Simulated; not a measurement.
Values are calculated unless marked as measured or tabulated.
Cu III, configuration [Ar] 3d9.

Code: a radial shooting solver on a logarithmic mesh with Libxc functionals. Model: scalar-relativistic Kohn-Sham, PBEsol, spin-polarised, spherical densities, finite nucleus; open shells are filled with parallel spins first; Fermi nuclear charge, rms radius 3.8823 fm.

Energy parts (Ry):
| part | energy |
|---|---|
| total | -3304.82328 |
| kinetic | 3353.72095 |
| electron-nucleus | -7911.05116 |
| Hartree | 1383.51641 |
| exchange-correlation | -131.00948 |

Orbitals (lengths in bohr, moments of r in powers of bohr; r(max) is where P^2 peaks):
| orbital | occ. | eigenvalue (Ry) | r(max) |
|---|---|---|---|
| 1s up | 1 | -651.8206 | 0.03413 |
| 1s down | 1 | -651.8205 | 0.03413 |
| 2s up | 1 | -79.92095 | 0.1968 |
| 2s down | 1 | -79.87617 | 0.1967 |
| 2p up | 3 | -69.25603 | 0.1582 |
| 2p down | 3 | -69.22223 | 0.1582 |
| 3s up | 1 | -10.32541 | 0.6132 |
| 3s down | 1 | -10.24119 | 0.6134 |
| 3p up | 3 | -7.20047 | 0.6188 |
| 3p down | 3 | -7.11783 | 0.6192 |
| 3d up | 5 | -2.21241 | 0.5955 |
| 3d down | 4 | -2.13563 | 0.5973 |

The highest occupied level is 3d down at -29.057 eV. Summed over all electrons, <r^2> = 15.57 bohr^2, which gives a Langevin (diamagnetic) susceptibility term of -12.3 x 10^-6 cm^3/mol. The electron density at the nucleus is 2.236e+04 e/bohr^3 (large components only). For comparison, the ionisation energy in NIST's Atomic Spectra Database is 36.84 eV (measured). In exact Kohn-Sham theory the highest level is minus the ionisation energy, but local and semilocal functionals leave it too shallow, through self-interaction and a potential that decays too fast; potentials with the right tail come closer.

Cost: the calculation behind this took 0.19 s on one thread (processor not recorded).
